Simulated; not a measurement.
Results of a calculation; reference values are marked as such.
All-electron atom: Lu III in [Kr] 4d10 4f14 5s1.5 5p6 6s1 7s0.5 (fractional occupations, a model configuration).

Level of theory: Dirac Kohn-Sham, PBE, spin-unpolarised, spherical densities, finite nucleus; Fermi nuclear charge, rms radius 5.37 fm (a radial shooting solver on a logarithmic mesh with Libxc functionals).

Energy parts (hartree):
part                       energy
total                 -14577.1408
kinetic                16243.5337
electron-nucleus      -36189.2099
Hartree                 5669.9274
exchange-correlation    -301.3919

Orbitals (lengths in bohr, moments of r in powers of bohr):
orbital  occ.  eigenvalue (hartree)      <r^2>       <r^4>
1s1/2       2             -2321.347  0.0005123   7.076e-07
2s1/2       2             -395.6261   0.007862   0.0001076
2p1/2       2             -377.7087   0.005641  0.00006533
2p3/2       4             -336.6410   0.006850  0.00009203
3s1/2       2             -90.30062    0.05159    0.004025
3p1/2       2             -82.36103    0.04752    0.003580
3p3/2       4             -73.60109    0.05423    0.004617
3d3/2       4             -60.10480    0.04235    0.003187
3d5/2       6             -58.19208    0.04420    0.003445
4s1/2       2             -18.65211     0.2583     0.09716
4p1/2       2             -15.41703     0.2682      0.1078
4p3/2       4             -13.42584     0.3053      0.1397
4d3/2       4              -8.10303     0.3402      0.1889
4d5/2       6              -7.73963     0.3547      0.2056
4f5/2       6              -1.22651     0.6459       1.135
4f7/2       8              -1.17004     0.6735       1.250
5s1/2     1.5              -3.07037      1.516       3.403
5p1/2       2              -2.16196      1.887       5.472
5p3/2       4              -1.89653      2.194       7.414
6s1/2       1              -0.72838      9.621       134.8
6p1/2       0              -0.53808      13.61       273.5
6p3/2       0              -0.50259      15.40       347.6
7s1/2     0.5              -0.31295      40.78        2248

The highest occupied level is 7s1/2 at -8.516 eV. The configuration is held as typed, so some empty levels lie below it. The electron density at the nucleus is 1.111e+06 e/bohr^3.

Run on one thread of a shared host, so times are rough (Arm Neoverse V2): 0.17 s of CPU time, 0.17 s wall, 16 iterations on 2338 mesh points.
